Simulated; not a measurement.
Species: SrO, charge 0, singlet. SrO (SMILES [O]=[Sr]).
B3LYP-D3(BJ)/def2-TZVP minimum from the program:
```
Sr
O 1 1.9370
```

Total energies in def2-QZVPP, 8 correlated electrons, 5 frozen orbitals. Radicals and triplets start from unrestricted determinants; spin-orbit coupling is neglected. Correlated methods leave the cores frozen (noble-gas shells, and filled d and f shells in the p block). Past Kr the def2 sets carry scalar-relativistic core potentials. The T1 diagnostic of OSr ([O]=[Sr], singlet) is 0.033 in CCSD and 0.037 in CCSDT.

```tsv
method	program	energy (Eh)	minus CCSDT(Q) (mEh)
HF	unnamed code	-105.18880	322.42
MP2	unnamed code	-105.51592	-4.70
CCSD	unnamed code	-105.49233	18.89
CCSD(T)	unnamed code	-105.51031	0.91
CCSDT(Q)	unnamed code	-105.51122	0.00
```

Rough core times of the program's runs on a shared machine: CCSD(T) under 20 s, CCSDT(Q) 6 min.
